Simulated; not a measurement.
Results of a calculation; reference values are marked as such.
Fm XCV, configuration [He] 2s2 2p2.

Level of theory: Dirac Kohn-Sham, relativistic LDA (MacDonald-Vosko exchange, VWN5 correlation), spin-unpolarised, spherical densities, finite nucleus; open shells fill j = l - 1/2 first; Fermi nuclear charge, rms radius 5.89 fm (estimated from 0.836 A^(1/3) + 0.57 fm) (a radial shooting solver on a logarithmic mesh with Libxc functionals).

Energy parts (eV):
total: -476687.52
kinetic: 698240.09
electron-nucleus: -1188675.34
Hartree: 15703.23
exchange-correlation: -1955.50

Orbitals (lengths in bohr, moments of r in powers of bohr; <r^-3> diverges for s and p1/2):
| orbital | occ. | eigenvalue (eV) | <r^-3> | small-component weight |
|---|---|---|---|---|
| 1s1/2 | 2 | -153746.9 | - | 1.54e-01 |
| 2s1/2 | 2 | -38629.82 | - | 3.88e-02 |
| 2p1/2 | 2 | -38171.74 | - | 3.87e-02 |
| 2p3/2 | 0 | -32012.03 | 51490 | 3.22e-02 |
| 3s1/2 | 0 | -16149.98 | - | 1.61e-02 |
| 3p1/2 | 0 | -16007.07 | - | 1.61e-02 |
| 3p3/2 | 0 | -14206.80 | 16810 | 1.42e-02 |

The highest occupied level is 2p1/2 at -38172 eV. The density falls to 0.001 e/bohr^3 at r = 0.21 bohr.

Time and hardware: the calculation behind this took 0.03 s on one thread (processor not recorded).
